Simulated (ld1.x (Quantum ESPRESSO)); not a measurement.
## Logarithmic derivatives: molybdenum (Mo), TM

```json
{
  "Element": "Mo (Z = 42)",
  "Generator": "ld1.x (Quantum ESPRESSO) 7.5",
  "Type": "norm-conserving Troullier–Martins (Kleinman–Bylander form)",
  "Functional": "PBE",
  "Relativity": "scalar-relativistic",
  "Frozen core": "[Ar] 3d10",
  "Valence charge": "14",
  "Reference configuration": "4s2 4p6 4d5 5s0 5p1",
  "Partial waves": "4p (bound): rc 1.50 bohr; 4d (bound): rc 2.35 bohr; 4s (bound): rc 1.05 bohr",
  "Local potential": "the s channel",
  "Core correction": "a·sin(br)/r model core inside 0.50 bohr"
}
```

Occupied shells without a wave of their own: 5p. They enter only through the test configuration that unscreens the potential, and ld1.x also counts them in the model core charge.

The phase is arctan(r·u′/u) with u = r·R(r), unwrapped; energies in Ry, scanned from -7 to 5 Ry. A pole is an energy at which the radial function vanishes at the test radius. The pseudo phase is shifted by a multiple of π to meet the all-electron one at the reference energy, and phase errors are pseudo minus all-electron; the curves can meet again beyond the range given. Levels narrower than the energy grid can be missing from the lists of poles.

```csv
channel,radius (bohr),reference energy (Ry),"poles, all-electron","poles, pseudo",unbroken range about the reference energy with phases within 0.05 rad,phase error 1 Ry above the reference energy (rad)
s,2.54,-4.83,"-4.78, 3.04","-4.78, 2.93",the whole range,-0.000
p,2.54,-2.93,"-2.80, 4.36","-2.80, 3.74",below 0.4,-0.001
d,2.54,-0.37,0.23,0.23,below 2.5,+0.001
```

ld1.x takes every shell without a wave as core, so the model core holds the 5p electrons as well and exchange and correlation see them twice. This cancels in the reference configuration, but the file is broken for other ones, and its errors say nothing about a proper core correction.

Phases in the s channel:

```
E (Ry)  all-electron  pseudo
 -7.00         1.403   1.403
 -6.74         1.398   1.398
 -6.48         1.393   1.393
 -6.22         1.386   1.386
 -5.96         1.379   1.379
 -5.70         1.368   1.368
 -5.44         1.352   1.352
 -5.18         1.317   1.317
 -4.92         0.954   0.953
 -4.66        -1.683  -1.683
 -4.40        -1.739  -1.739
 -4.14        -1.761  -1.762
 -3.88        -1.777  -1.777
 -3.62        -1.792  -1.792
 -3.36        -1.806  -1.806
 -3.10        -1.821  -1.821
 -2.84        -1.838  -1.838
 -2.58        -1.857  -1.858
 -2.32        -1.880  -1.881
 -2.06        -1.908  -1.908
 -1.80        -1.942  -1.943
 -1.54        -1.986  -1.988
 -1.28        -2.046  -2.049
 -1.02        -2.130  -2.135
 -0.76        -2.255  -2.264
 -0.50        -2.456  -2.473
 -0.24        -2.790  -2.822
  0.02        -3.279  -3.324
  0.28        -3.759  -3.800
  0.54        -4.083  -4.111
  0.80        -4.278  -4.298
  1.06        -4.401  -4.416
  1.32        -4.483  -4.496
  1.58        -4.543  -4.554
  1.84        -4.588  -4.598
  2.10        -4.624  -4.633
  2.36        -4.653  -4.662
  2.62        -4.678  -4.687
  2.88        -4.700  -4.709
  3.14        -4.720  -4.729
  3.40        -4.738  -4.747
  3.66        -4.755  -4.765
  3.92        -4.771  -4.783
  4.18        -4.788  -4.801
  4.44        -4.805  -4.820
  4.70        -4.823  -4.840
  4.96        -4.842  -4.863
```

Run time: the run behind this needed 2 s of wall time on one thread (processor not recorded).
